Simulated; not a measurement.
`CC[SiH](F)S` + H₂ → `CC[SiH2]F` + H₂S at 600 K and 1 bar (hydrogenolysis of the Si–S bond).

Isolated molecules relaxed with PBE0-D4/def2-TZVP; ΔE leaves out vibrations. CCSD(T)/CBS is the MP2 limit (def2-TZVPP, def2-QZVPP) plus CCSD(T) − MP2 in def2-TZVPP, frozen cores. This one scheme is used for every species. Each species was taken in one conformer, which may not be the lowest.

| species | CCSD(T)/CBS energy (Eh) | H − E (kJ/mol) | S (J/(mol·K)) |
| --- | --- | --- | --- |
| `CC[SiH](F)S` | -867.07645 | 296.8 | 464.6 |
| H₂ | -1.17544 | 43.9 | 150.8 |
| `CC[SiH2]F` | -469.26003 | 279.5 | 403.5 |
| H₂S | -398.97279 | 60.8 | 230.9 |

H − E and S are ideal-gas, rigid-rotor, harmonic terms from PBE0-D4/def2-TZVP, for one conformer and one mirror image of each species. For small species the MP2-based limit differs from directly extrapolated CCSD(T) by up to some mEh (0.8 for H₂); such offsets cancel only in part. 1 Eh = 2625.50 kJ/mol, R = 8.31446 J/(mol·K).

Task: By hand: ΔE, ΔH, ΔS and ΔG.

Result: ΔE = (-469.26003) + (-398.97279) − (-867.07645) − (-1.17544) = 0.01907 Eh = 50.1 kJ/mol. Δ(H − E) = 279.5 + 60.8 − 296.8 − 43.9 = -0.4, so ΔH = 49.7 kJ/mol. ΔS = 403.5 + 230.9 − 464.6 − 150.8 = 19.0 J/(mol·K). ΔG = 49.7 − 600 × (19.0)/1000 = 38.3 kJ/mol.

Task: By hand: the equilibrium constant, and the temperature at which ΔG would vanish if ΔH and ΔS stayed fixed.

Result: log₁₀ K = −ΔG/(RT ln 10) = -3.3. ΔG = 0 at ΔH/ΔS = 2616 K, far beyond where these terms or the molecules hold.

ΔH outweighs TΔS. A doubt of 5 kJ/mol in ΔE shifts log₁₀ K by 0.4 here. Other conformers and mirror images would add mixing entropy, several J/(mol·K) or more a flexible species. These are equilibria of isolated gas molecules and say nothing of rates. Largest T1 diagnostic: 0.011 (customary marks: 0.02 for closed shells, 0.045 for open ones).

Wall times of runs on species here (2 to 12 atoms): PBE0-D4/def2-TZVPP single point (4 runs), 0.05 to 3.7 s each on 2 to 4 threads; PBE0-D4/def2-TZVP vibrational analysis (4 runs), 0.15 s to 3 min each on 2 to 4 threads, plus one NVIDIA H100 GPU for one of the runs. They ran on AMD EPYC 7R13 or Arm Neoverse V2 (where recorded). Some hosts and some GPUs were shared, and the program was a development build.
